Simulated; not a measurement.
Results of a calculation; reference values are marked as such.
Neutral magnesium, 12 electrons, occupied as [He] 2s2 2p5 3s2 4f1 (not the ground configuration). Level of theory: non-relativistic Kohn-Sham, LDA (Slater exchange, Perdew-Wang correlation), spin-polarised, spherical densities, point nucleus; open shells are filled with parallel spins first (a radial shooting solver on a logarithmic mesh with Libxc functionals).

Unscreened Slater integrals over Kohn-Sham orbitals (cm^-1). They are taken over the spin-up orbitals. Empty in this configuration: 3p.

\begin{tabular}{lr}
integral & value \\ \hline
F0(4f,4f) & 11681 \\
F2(4f,4f) & 6862.1 \\
F4(4f,4f) & 4694.2 \\
F6(4f,4f) & 3516.1 \\
F0(4f,3s) & 14199 \\
G3(4f,3s) & 20.174 \\
F0(4f,2p) & 14201 \\
F2(4f,2p) & 45.975 \\
G2(4f,2p) & 0.054722 \\
G4(4f,2p) & 0.034745 \\
F0(4f,2s) & 14201 \\
G3(4f,2s) & 0.030288 \\
F0(4f,3p) & 14197 \\
F2(4f,3p) & 858.54 \\
G2(4f,3p) & 65.428 \\
G4(4f,3p) & 41.871 \\
F0(3s,3s) & 80246 \\
F0(3s,2p) & 106710 \\
G1(3s,2p) & 7399.9 \\
F0(3s,2s) & 106170 \\
G0(3s,2s) & 5857.0 \\
F0(3s,3p) & 72891 \\
G1(3s,3p) & 47647 \\
F0(2p,2p) & 312910 \\
F2(2p,2p) & 143020 \\
F0(2p,2s) & 301230 \\
G1(2p,2s) & 180140 \\
F0(2p,3p) & 91669 \\
F2(2p,3p) & 13652 \\
G0(2p,3p) & 5617.0 \\
G2(2p,3p) & 5387.5 \\
F0(2s,2s) & 293840 \\
F0(2s,3p) & 91035 \\
G1(2s,3p) & 4408.3 \\
F0(3p,3p) & 67312 \\
F2(3p,3p) & 34263 \\
\end{tabular}

Derived for the open shells (J is the average intra-shell exchange parameter used in DFT+U). 2p: J = F2/5 = 28600 cm^-1. 4f: F4/F2 = 0.684, F6/F2 = 0.512, J = (286 F2 + 195 F4 + 250 F6)/6435 = 583.8 cm^-1.

Cost: the run behind this took 0.17 s of wall time on one thread (processor not recorded).
